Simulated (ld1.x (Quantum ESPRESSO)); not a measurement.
# u(r) = r·R(r): atom against pseudo-atom (At (Z = 85))

Columns: radius, all-electron u(r) and pseudo u(r) of the 6s shell (level -19.61 eV) of astatine in the configuration [Xe] 4f14 5d10 6s1.75 6p5.25; PBE, scalar-relativistic, TM scheme, ld1.x (Quantum ESPRESSO) 7.5.

```csv
r (bohr),all-electron,pseudo
0.098,0.1598,-0.0154
0.195,-0.0560,-0.0318
0.292,-0.2935,-0.0506
0.390,-0.0697,-0.0735
0.488,0.2465,-0.1020
0.585,0.4221,-0.1374
0.682,0.4266,-0.1818
0.780,0.3031,-0.2376
0.878,0.1112,-0.3050
0.975,-0.0984,-0.3827
1.072,-0.2972,-0.4689
1.170,-0.4701,-0.5597
1.268,-0.6082,-0.6474
1.365,-0.7103,-0.7239
1.463,-0.7811,-0.7843
1.560,-0.8235,-0.8239
1.658,-0.8430,-0.8430
1.755,-0.8438,-0.8438
1.852,-0.8304,-0.8304
1.950,-0.8059,-0.8059
2.047,-0.7738,-0.7738
2.145,-0.7358,-0.7358
2.242,-0.6948,-0.6948
2.340,-0.6514,-0.6514
2.438,-0.6073,-0.6073
2.535,-0.5640,-0.5640
```

Q: How many radial nodes do the two functions have?

A: The all-electron 6s function has n − l − 1 = 5 (the table is too coarse to show those close to the nucleus); the pseudo-wave has 0, since the states of the same l below it are removed with the core.

Q: At about which radius was the pseudo-wave matched?

A: 1.75 bohr. The columns agree to 0.0005 from 1.56 bohr on; several derivatives are matched, so the curves merge somewhat inside the radius.

Q: Where does each function peak?

A: Outermost all-electron maximum near 1.75 bohr, pseudo maximum near 1.75 bohr (to the table’s step).

Q: Is the pseudo-wave norm-conserving?

A: Yes: the TM scheme keeps the norm inside the radius equal to the all-electron one, which fixes the energy derivative of the logarithmic derivative at the level.

Cost: the calculation behind this took 1.6 s (wall time) on one thread (processor not recorded).
